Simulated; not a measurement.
**Worked example: C2ClF3 + GeHCl3 → C2HF3 + GeCl4**

Species: C2ClF3 (chlorotrifluoroethylene) `FC(F)=C(F)Cl`, singlet; GeHCl3 `[Cl][GeH]([Cl])[Cl]`, singlet; C2HF3 (trifluoroethylene) `FC=C(F)F`, singlet; GeCl4 (germanium tetrachloride) `[Cl][Ge]([Cl])([Cl])[Cl]`, singlet. The partners trade Cl for H: C–Cl and Ge–H bonds give way to C–H and Ge–Cl.

Shapes, held fixed at every level: PBE0-D4/def2-TZVP. Programs: an electronic-structure code. The zero-point and thermal change to 298 K, harmonic and unscaled (PBE0-D4/def2-TZVP), is +7.9 kJ/mol.

At CCSD(T)/def2-TZVPP; 1 Eh = 2625.50 kJ/mol:

| species | energy (Eh) |
| --- | --- |
| C2ClF3 | -834.959179 |
| GeHCl3 | -3455.517659 |
| C2HF3 | -375.838148 |
| GeCl4 | -3914.692023 |

Question: Work out ΔH(298 K) of the reaction at this level.

Answer: 
1. Products less reactants: (-375.838148) + (-3914.692023) − [(-834.959179) + (-3455.517659)] = -0.053333 Eh = -140.0 kJ/mol.
2. With the thermal change: -140.0 + (+7.9) = -132.1 kJ/mol.

Other levels give -138.3 (BHLYP-D4/def2-TZVPP) to -125.5 kJ/mol (r2SCAN-D4/def2-TZVPP). No measured value is set beside it here. Relativity is left out for Ge. Outer-core shells of Ge are correlated, in sets that cover them unevenly.

Timing: 28 timed runs behind this (inputs of 5 to 6 atoms) needed 1.5 s to 2.7 min of wall time each (median 3.6 s), on 1 to 4 threads of various Arm Neoverse and Intel Xeon processors (where recorded). Some hosts were shared with other jobs. The program was a development build.
